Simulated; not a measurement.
Values are calculated unless marked as measured or tabulated.
Species: Er. Configuration: [Kr] 4d10 4f12.25 5s2 5p5.75 6s2 (fractional occupations, a model configuration). Code: a radial shooting solver on a logarithmic mesh with Libxc functionals. Model: scalar-relativistic Kohn-Sham, PBE, spin-polarised, spherical densities, point nucleus; open shells are filled with parallel spins first (spin-orbit coupling, left out, can overturn this in heavy ions).

Normalised radial functions P(r) = r R(r), r in bohr:

r,5p down,6s up
0.001382,0.0020,0.0174
0.001888,0.0033,0.0219
0.002559,0.0055,0.0270
0.003496,0.0094,0.0328
0.004776,0.0157,0.0387
0.006524,0.0261,0.0435
0.008913,0.0426,0.0456
0.01218,0.0677,0.0422
0.01664,0.1032,0.0302
0.02255,0.1468,0.0080
0.0308,0.1923,-0.0242
0.04208,0.2173,-0.0572
0.05749,0.1861,-0.0719
0.07853,0.0652,-0.0455
0.1073,-0.1325,0.0248
0.1466,-0.2961,0.0946
0.1986,-0.2507,0.0850
0.2714,0.0698,-0.0319
0.3708,0.4188,-0.1451
0.5065,0.3795,-0.0911
0.692,-0.1315,0.1137
0.9453,-0.7127,0.2487
1.291,-0.9355,0.1411
1.75,-0.7504,-0.1485
2.391,-0.4012,-0.4373
3.267,-0.1426,-0.5588
4.463,-0.0314,-0.4777
6.097,-0.0036,-0.2759
8.329,-0.0002,-0.1046
11.38,0.0000,-0.0232

5p down: eigenvalue -25.948 eV, 3 radial nodes at r = 0.0878, 0.257, 0.648 bohr, <r> = 1.51 bohr, 90 % of the charge inside 2.23 bohr. 6s up: eigenvalue -3.883 eV, 5 radial nodes at r = 0.0245, 0.0974, 0.253, 0.589, 1.52 bohr, <r> = 3.99 bohr, 90 % of the charge inside 5.95 bohr.

Timing: the run behind this took 0.7 s of wall time on one thread (processor not recorded).
